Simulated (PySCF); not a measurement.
Compound: C5H7F3O.
Structure used (GFN2-xTB), in Å, numbered top down from 1:
```
atom  x, y, z in Å
C1     2.7252    0.1307    0.6366
C2     1.8255   -0.8111    0.4069
O3     0.5768   -0.6805   -0.1050
C4     0.1311    0.6185   -0.4190
C5    -1.3112    0.5118   -0.9129
C6    -2.2817    0.2725    0.2289
F7    -2.2509    1.2691    1.1305
F8    -3.5490    0.2086   -0.2157
F9    -2.0579   -0.8580    0.9002
H10    2.5610    1.1740    0.4366
H11    3.6807   -0.1336    1.0475
H12    2.0147   -1.8545    0.6164
H13    0.1858    1.2686    0.4652
H14    0.7562    1.0517   -1.2120
H15   -1.3989   -0.3255   -1.6069
H16   -1.6149    1.4341   -1.4087
```

Vertical excitations from PySCF (density fitting, frozen core in the response, grid level 2 and gas phase unless stated; continuum runs use non-equilibrium linear response for the excitations) on a GFN2-xTB geometry. Reference run:

| settings | S1, eV (f) | S2, eV (f) | S3, eV (f) | S4, eV (f) | S5, eV (f) | S6, eV (f) | T1, eV (Tamm–Dancoff) | mean α (au) |
| --- | --- | --- | --- | --- | --- | --- | --- | --- |
| PBE0/def2-SVPD, full TDDFT, 6 singlets | 6.55 (0.042) | 7.04 (0.006) | 7.24 (0.319) | 7.26 (0.016) | 7.86 (0.012) | 7.95 (0.009) | 4.52 | 68.4 |

Q: What do these settings give: PBE0/6-31++G**, energy threshold 1e-06 Eh, start guess atom, full TDDFT, 12 singlets?

A: 
```
                                                                            settings    S1, eV (f)    S2, eV (f)    S3, eV (f)    S4, eV (f)    S5, eV (f)    S6, eV (f)  T1, eV (Tamm–Dancoff)  mean α (au)
PBE0/6-31++G**, energy threshold 1e-06 Eh, start guess atom, full TDDFT, 12 singlets  5.91 (0.046)  6.32 (0.005)  6.51 (0.009)  6.93 (0.159)  7.11 (0.155)  7.20 (0.015)                      –         66.1
```

S1 moves by -0.64 eV. States are counted by energy in each run and needn't keep their character from row to row.

All basis functions are spherical, in the Pople sets too.

Q: Give the leading configurations of S1 (H = HOMO, L = LUMO) and the HOMO–LUMO gap of each run.

A: 
```tsv
settings	S1 configurations (weight)	S1 (eV)	orbital gap (eV)	S1 − gap (eV)
PBE0/def2-SVPD, full TDDFT, 6 singlets	H→L 0.89	6.55	7.63	-1.08
PBE0/6-31++G**, energy threshold 1e-06 Eh, start guess atom, full TDDFT, 12 singlets	H→L 0.91	5.91	6.88	-0.97
```

One conformer stands for the species.

Wall-clock times with 16 atoms in the input: TDDFT PBE0/6-31++G**, 35 s; TDDFT PBE0/def2-SVPD, 41 s. They ran on one thread of Arm Neoverse V2. The times give a sense of scale, and aren't a controlled comparison. The hosts were shared with other jobs.
